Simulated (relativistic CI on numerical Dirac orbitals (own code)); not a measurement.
## Electric-dipole transitions in Db⁹⁸⁺

These numbers are calculated, not measured: Dirac-Coulomb-Breit CI, orbitals from a KLI potential per configuration, model QED, unscaled Slater integrals (own radial code, finite nucleus).

Configurations in the expansion (outside the closed core 1s2): 2s²2p³, 2s2p⁴, 2p⁵, 2s²2p²3s, 2s²2p²3p, 2s²2p²3d, 2p⁴3s, 2p⁴3p, 2s2p³3s, 2p⁴3d, 2s2p³3p, 2s²2p²4s, 2s2p³3d, 2s²2p²4p, 2s²2p²4d, 2s²2p²4f, 2s²2p3s², 2s²2p3s3p, 2s²2p3s3d, 2s²2p²5s, 2s²2p3p², 2s²2p²5p, 2s²2p²5d, 2s²2p²5f, 2s²2p²5g, 2s²2p3p3d, 2s2p²3s², 2s²2p3d², 2s2p³4s, 2s2p³4p, 2s2p³4d, 2s2p²3s3p, 2s2p³4f, 2s2p²3s3d, 2s2p²3p², 2s2p²3p3d. Levels of other configurations are missing.

| λ vac (nm) | Lower | Upper | A (s⁻¹) | gf | Branching (%) |
| --- | --- | --- | --- | --- | --- |
| 0.04489 | 2s²2p³ ²P°3/2 [1] | 2s²2p²3d ²D3/2 [56] | 7.71e+15 | 9.32e-01 | 83.7 |
| 0.04490 | 2s²2p³ ²P°3/2 [1] | 2s²2p²3d ²D5/2 [55] | 9.28e+15 | 1.68e+00 | 95.5 |
| 0.06105 | 2s²2p³ ⁴S°3/2 [2] | 2s²2p²3d ²D5/2 [66] | 7.32e+15 | 2.45e+00 | 79.3 |
| 0.06108 | 2s²2p³ ²D°5/2 [3] | 2s²2p²3d ²F7/2 [67] | 1.02e+16 | 4.55e+00 | 100.0 |
| 0.06111 | 2s²2p³ ⁴S°3/2 [2] | 2s²2p²3d ²P3/2 [64] | 4.07e+15 | 9.11e-01 | 89.1 |
| 0.06115 | 2s²2p³ ²D°5/2 [3] | 2s²2p²3d ²F5/2 [65] | 2.99e+15 | 1.01e+00 | 59.3 |
| 0.06126 | 2s2p⁴ ⁴P5/2 [5] | 2s2p³3d ⁴D°7/2 [82] | 8.52e+15 | 3.83e+00 | 99.2 |
| 0.06128 | 2s2p⁴ ⁴P5/2 [5] | 2s2p³3d ²D°5/2 [81] | 4.80e+15 | 1.62e+00 | 83.2 |
| 0.06128 | 2s²2p³ ²P°3/2 [1] | 2s²2p²3d ²D5/2 [18] | 6.34e+15 | 2.14e+00 | 99.9 |
| 0.06132 | 2s²2p³ ²P°1/2 [4] | 2s²2p²3d ²D3/2 [68] | 6.22e+15 | 1.40e+00 | 90.3 |
| 0.06137 | 2s2p⁴ ²P3/2 [7] | 2s2p³3d ²D°5/2 [86] | 8.94e+15 | 3.03e+00 | 92.9 |
| 0.14355 | 2s²2p³ ²D°5/2 [3] | 2s2p⁴ ²D3/2 [11] | 6.97e+14 | 8.61e-01 | 69.0 |
| 0.14421 | 2s²2p³ ²P°3/2 [1] | 2s2p⁴ ²P3/2 [7] | 8.57e+14 | 1.07e+00 | 100.0 |
| 0.17455 | 2s²2p²3d ²G7/2 [53] | 2s²2p²4f ²H°9/2 [173] | 1.31e+15 | 6.00e+00 | 92.0 |
| 0.17483 | 2s²2p²3d ²D3/2 [17] | 2s²2p²4f ²F°5/2 [42] | 1.31e+15 | 3.59e+00 | 92.0 |
| 0.18452 | 2s²2p²3d ²G9/2 [63] | 2s²2p²4f ²H°11/2 [182] | 1.32e+15 | 8.11e+00 | 99.4 |
| 0.18541 | 2s²2p²3d ²D5/2 [18] | 2s²2p²4f ²F°7/2 [43] | 1.31e+15 | 5.40e+00 | 95.5 |
| 0.39610 | 2s²2p²4d ²D5/2 [41] | 2s²2p²5f ²F°7/2 [94] | 2.48e+14 | 4.67e+00 | 33.0 |
| 0.39863 | 2s²2p²4f ²F°5/2 [42] | 2s²2p²5g ²G7/2 [95] | 4.05e+14 | 7.72e+00 | 93.9 |
| 0.40738 | 2s²2p²4f ²F°7/2 [43] | 2s²2p²5g ²G9/2 [96] | 4.08e+14 | 1.01e+01 | 97.3 |

Terms are leading LS components. Brackets give the number of a level in order of energy, since labels repeat. The list gives strong lines, with weight on those to low levels, without lines whose two gauges differ by over a factor of 2.5, among the lowest 208 of 1461 levels, so that lines to higher ones, which can be the strongest, are missing. Levels whose partners in the same complex of configurations lie outside the list can be far off, and so can their lines. Rates are taken at the computed energies, electric ones in the length gauge.

At this charge energies of transitions that change n are usually good to better than 1 %, and those within a shell (Δn = 0) to a few per cent.

LS names give the leading component of a level, which can be under half, so a name can repeat, a term be missing and a line seem to break the LS rules.

Time and hardware: the run behind this took 2.4 s of wall time on one thread (processor not recorded).
